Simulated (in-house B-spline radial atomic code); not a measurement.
Checks on a self-consistent run for the hassium ion Hs⁸⁺, [Xe] (4f5/2)6 (4f7/2)7 5d10 5f14 6s2 6p6 9s1. All numbers are computed (Dirac-Hartree-Fock, average of the jj configuration; Fermi nucleus of rms radius 5.96664 fm) with an all-electron radial atomic-structure program (B-spline basis), not measured.

```tsv
orbital	q	ε (Eh)	<1/r>	<r²>	small-component weight
1s1/2	2	-6417.94580	169.802	0.000160047	0.18763
2s1/2	2	-1294.00547	44.8608	0.00228803	0.045846
2p1/2	2	-1255.68240	45.1495	0.00150238	0.046303
2p3/2	4	-930.90814	27.5076	0.00265005	0.035928
3s1/2	2	-351.15753	15.8737	0.0150097	0.016064
3p1/2	2	-333.23403	15.8458	0.0132149	0.016096
3p3/2	4	-254.72493	11.1703	0.0191529	0.013056
3d3/2	4	-227.33791	11.0464	0.0141211	0.012904
3d5/2	6	-213.32221	10.2962	0.0156338	0.01224
4s1/2	2	-103.97789	6.77863	0.0674737	0.0061867
4p1/2	2	-95.41158	6.6869	0.0658548	0.0061038
4p3/2	4	-72.98225	5.12749	0.0894305	0.0049966
4d3/2	4	-59.71553	4.95324	0.0854617	0.0047559
4d5/2	6	-55.82006	4.68239	0.0923975	0.0044986
4f5/2	6	-38.51205	4.45964	0.0797642	0.0041368
4f7/2	7	-37.37643	4.34002	0.0842902	0.0039995
5s1/2	2	-30.13140	3.09891	0.266545	0.0022486
5p1/2	2	-26.31370	2.99237	0.279091	0.0021438
5p3/2	4	-20.08337	2.40054	0.3747	0.0017097
5d3/2	4	-14.43648	2.19264	0.430574	0.0014739
5d5/2	6	-13.49532	2.08315	0.466127	0.001376
5f5/2	6	-6.79912	1.71971	0.653515	0.00098182
5f7/2	8	-6.60113	1.69355	0.6834	0.00097174
6s1/2	2	-8.87216	1.3858	1.11771	0.00066374
6p1/2	2	-7.40384	1.29718	1.25651	0.00059825
6p3/2	4	-5.99164	1.05359	1.71856	0.0004408
9s1/2	1	-1.35262	0.267332	28.203	5.6459e-05
```

Electron-electron repulsion V_ee = 14314.0962 hartree.

(1) What total energy follows from the eigenvalues?

(2) Does the Dirac virial theorem hold?

(3) What diamagnetic shielding (Lamb formula) and susceptibility (Langevin formula) do the radii give?

## Answers

(1) The eigenvalues count the repulsion twice, so E = Σqε - V_ee = -28476.482 - 14314.096 = -42790.578 hartree; the run printed -42790.578.

(2) For a point nucleus E = -2c²Σq·w, with w the small-component weight. Here Σq·w = 1.136 and c = 137.0360, so the ratio E/(-2c²Σq·w) is 1.002887; the finite nucleus accounts for the departure from 1.

(3) σ = (α²/3)Σq<1/r> = 1072.99/(3·137.036²) = 19046 ppm, and χ = -0.79199×10⁻⁶·Σq<r²> = -46.9×10⁻⁶ cm³/mol with Σq<r²> = 59.214 bohr². Both are non-relativistic formulas without the paramagnetism of open shells; for so heavy an element the full relativistic shielding is larger by tens of per cent and can be twice as large.

The run behind this needed 2.5 s (wall time) on one thread (processor not recorded).
